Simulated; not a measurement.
Members of the series CXY, Y = chloro; each row names its spin state. Isolated molecules, 0 K electronic values unless said otherwise. One relaxed conformer stands for each flexible species; it need not be the lowest. Strings in code marks are SMILES.

Quantity: adiabatic spin-state energy, in eV. The DFT solution of `[SiH3][C]Cl`, `Cl[C]Cl`, `C#C[C]Cl`, `[CH]Cl` and `C=C[C]Cl` is unstable or spin-contaminated; the geometry comes from it.

Level 1: B3LYP/cc-pVTZ // PBE0-D3(BJ)/def2-TZVP
Level 2: BLYP/cc-pVTZ // PBE0-D3(BJ)/def2-TZVP
Level 3: PBE/cc-pVTZ // PBE0-D3(BJ)/def2-TZVP
Level 4: PBE0/cc-pVTZ // PBE0-D3(BJ)/def2-TZVP

```json
[
 {"species": "`[SiH3][C]Cl`: multiplicity 3 minus multiplicity 1", "level 2": "-0.306", "level 3": "-0.410", "level 4": "-0.58"},
 {"species": "`B[C]Cl`: multiplicity 3 minus multiplicity 1", "level 2": "0.52", "level 3": "0.51", "level 4": "0.293"},
 {"species": "`Cl[C]Cl`: multiplicity 3 minus multiplicity 1", "level 2": "0.91", "level 3": "0.81", "level 4": "0.60"},
 {"species": "`C#C[C]Cl`: multiplicity 3 minus multiplicity 1", "level 2": "0.004", "level 3": "-0.114", "level 4": "-0.251"},
 {"species": "`[CH]Cl`: multiplicity 3 minus multiplicity 1", "level 2": "0.249", "level 3": "0.098", "level 4": "-0.041"},
 {"species": "`C=C[C]Cl`: multiplicity 3 minus multiplicity 1", "level 2": "0.032", "level 3": "-0.084", "level 4": "-0.255"}
]
```

Problem. What does level 1 give for each?

Solution. 
- `[SiH3][C]Cl`: multiplicity 3 minus multiplicity 1: -0.419
- `B[C]Cl`: multiplicity 3 minus multiplicity 1: 0.396
- `Cl[C]Cl`: multiplicity 3 minus multiplicity 1: 0.76
- `C#C[C]Cl`: multiplicity 3 minus multiplicity 1: -0.079
- `[CH]Cl`: multiplicity 3 minus multiplicity 1: 0.155
- `C=C[C]Cl`: multiplicity 3 minus multiplicity 1: -0.077
